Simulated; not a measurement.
The gradient vanishes at this geometry of C4H7F (drawn as C/C=C(/C)F).

```xyz
12

C      1.8510     0.0769     0.6354
C      0.4670    -0.3870     0.3415
C     -0.4596     0.3050    -0.3019
C     -1.8567    -0.1090    -0.6231
F     -0.1713     1.5477    -0.7512
H      2.0223     1.0826     0.2531
H      2.0425     0.0837     1.7127
H      2.5929    -0.5902     0.1858
H      0.1739    -1.3771     0.6762
H     -2.4275    -0.3203     0.2831
H     -1.8730    -1.0038    -1.2483
H     -2.3614     0.6915    -1.1632
```
Charge 0, spin multiplicity 1.

Q: Minimum or saddle, according to PBE0-D3(BJ)/def2-TZVP, restricted as run?

A: First-order saddle, 214i cm⁻¹. Vibrational wavenumbers (cm⁻¹): 214i, 136, 225, 240, 412, 558 (the lowest ones). The lowest imaginary mode moves mainly H11, H10, H12. Stepping along it and relaxing lowers the energy by 10.53 kJ/mol: the bonds are kept (that point against this one: another conformation, F–C–C–H torsions 59/180° against 0/120/180°), and the point group is then Cs (minimum). The finite-difference Hessian keeps the D3 coordination weights fixed.
